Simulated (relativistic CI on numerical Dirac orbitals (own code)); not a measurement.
Energy levels of Rf CI

These numbers are calculated, not measured: Dirac-Coulomb-Breit CI, KLI orbitals optimised for each configuration, model QED, unscaled Slater integrals (own radial code, finite nucleus).

CI space (outside the closed core 1s2): 2s2, 2s 2p, 2p2, 2p 3s, 2p 3p, 2s 3s, 2s 3p, 2s 3d, 2s 4s, 2s 4p, 2s 4d, 2s 4f, 3s2, 3s 3p, 3p2. Levels of other configurations are missing.

| No. | Configuration | Term | J | E (Ry) | % | Next component (%) | jj configuration (%) |
| --- | --- | --- | --- | --- | --- | --- | --- |
| 1 | 2s2 | 1S | 0 | 0.00 | 99 | 1 2p2 3P | closed (99) |
| 2 | 2s 2p | 3P° | 0 | 23.16 | 100 |  | 2s 2p1/2 (100) |
| 3 | 2s 2p | 3P° | 1 | 26.17 | 68 | 32 1P° | 2s 2p1/2 (100) |
| 4 | 2p2 | 3P | 0 | 63.61 | 66 | 32 1S | 2p1/2^2 (99) |
| 5 | 2s 2p | 3P° | 2 | 588.58 | 100 |  | 2s 2p3/2 (100) |
| 6 | 2s 2p | 1P° | 1 | 599.54 | 68 | 32 3P° | 2s 2p3/2 (100) |
| 7 | 2p2 | 3P | 1 | 622.89 | 100 |  | 2p1/2 2p3/2 (100) |
| 8 | 2p2 | 1D | 2 | 623.80 | 66 | 34 3P | 2p1/2 2p3/2 (100) |
| 9 | 2p2 | 3P | 2 | 1191.22 | 66 | 34 1D | 2p3/2^2 (100) |
| 10 | 2p2 | 1S | 0 | 1199.39 | 67 | 33 3P | 2p3/2^2 (100) |
| 11 | 2s 3s | 3S | 1 | 1883.13 | 100 |  | 2s 3s (100) |
| 12 | 2s 3s | 1S | 0 | 1888.16 | 99 | 1 2p 3p 3P | 2s 3s (99) |
| 13 | 2s 3p | 3P° | 1 | 1892.98 | 66 | 33 1P° | 2s 3p1/2 (99) |
| 14 | 2s 3p | 3P° | 0 | 1893.48 | 100 |  | 2s 3p1/2 (100) |
| 15 | 2p 3s | 3P° | 0 | 1910.66 | 100 |  | 2p1/2 3s (100) |
| 16 | 2p 3s | 3P° | 1 | 1910.88 | 66 | 33 1P° | 2p1/2 3s (99) |
| 17 | 2p 3p | 3D | 1 | 1915.76 | 74 | 22 1P | 2p1/2 3p1/2 (100) |
| 18 | 2p 3p | 3P | 0 | 1924.04 | 66 | 33 1S | 2p1/2 3p1/2 (99) |
| 19 | 2s 3p | 3P° | 2 | 2061.36 | 100 |  | 2s 3p3/2 (100) |
| 20 | 2s 3p | 1P° | 1 | 2062.27 | 67 | 33 3P° | 2s 3p3/2 (100) |
| 21 | 2s 3d | 3D | 1 | 2064.74 | 100 |  | 2s 3d3/2 (100) |
| 22 | 2s 3d | 3D | 2 | 2064.94 | 63 | 37 1D | 2s 3d3/2 (100) |
| 23 | 2p 3p | 3D | 2 | 2087.13 | 50 | 33 1D | 2p1/2 3p3/2 (99) |
| 24 | 2p 3p | 3P | 1 | 2087.36 | 50 | 30 3S | 2p1/2 3p3/2 (100) |
| 25 | 2s 3d | 3D | 3 | 2102.40 | 100 |  | 2s 3d5/2 (100) |
| 26 | 2s 3d | 1D | 2 | 2104.22 | 62 | 37 3D | 2s 3d5/2 (99) |
| 27 | 2p 3s | 3P° | 2 | 2481.81 | 100 |  | 2p3/2 3s (100) |
| 28 | 2p 3s | 1P° | 1 | 2482.96 | 67 | 33 3P° | 2p3/2 3s (100) |
| 29 | 2p 3p | 3D | 2 | 2490.08 | 49 | 33 1D | 2p3/2 3p1/2 (100) |
| 30 | 2p 3p | 3P | 1 | 2490.18 | 50 | 29 3S | 2p3/2 3p1/2 (100) |
| 31 | 2s 4s | 3S | 1 | 2513.19 | 100 |  | 2s 4s (100) |
| 32 | 2s 4s | 1S | 0 | 2514.91 | 100 |  | 2s 4s (100) |
| 33 | 2s 4p | 3P° | 1 | 2516.95 | 67 | 33 1P° | 2s 4p1/2 (100) |
| 34 | 2s 4p | 3P° | 0 | 2517.08 | 100 |  | 2s 4p1/2 (100) |
| 35 | 2s 4p | 3P° | 2 | 2586.60 | 100 |  | 2s 4p3/2 (100) |
| 36 | 2s 4p | 1P° | 1 | 2586.91 | 67 | 33 3P° | 2s 4p3/2 (100) |
| 37 | 2s 4d | 3D | 1 | 2587.90 | 100 |  | 2s 4d3/2 (100) |
| 38 | 2s 4d | 3D | 2 | 2588.00 | 62 | 38 1D | 2s 4d3/2 (100) |
| 39 | 2s 4d | 3D | 3 | 2604.02 | 100 |  | 2s 4d5/2 (100) |
| 40 | 2s 4d | 1D | 2 | 2604.67 | 62 | 38 3D | 2s 4d5/2 (100) |
| 41 | 2s 4f | 3F° | 3 | 2604.76 | 58 | 42 1F° | 2s 4f5/2 (100) |
| 42 | 2s 4f | 3F° | 2 | 2604.88 | 100 |  | 2s 4f5/2 (100) |
| 43 | 2s 4f | 3F° | 4 | 2612.30 | 100 |  | 2s 4f7/2 (100) |
| 44 | 2s 4f | 1F° | 3 | 2612.48 | 58 | 42 3F° | 2s 4f7/2 (100) |
| 45 | 2p 3p | 3D | 3 | 2656.77 | 100 |  | 2p3/2 3p3/2 (100) |

Energies count from the lowest computed level; ° marks odd parity. Filled j subshells are mostly left out of the jj labels.

The mean weight of the leading LS term, summed over parents, in these 45 levels is 80 %, and that of the leading jj configuration (from the same eigenvectors) 100 %, so jj coupling describes them better and the LS labels are nominal.

At this charge energies of transitions that change n are usually good to better than 1 %, and those within a shell (Δn = 0) to a few per cent.

LS names give the leading component of a level, which can be under half, so a name can repeat, a term be missing and a line seem to break the LS rules.

The calculation behind this took 1.1 s (wall time) on one thread (processor not recorded).
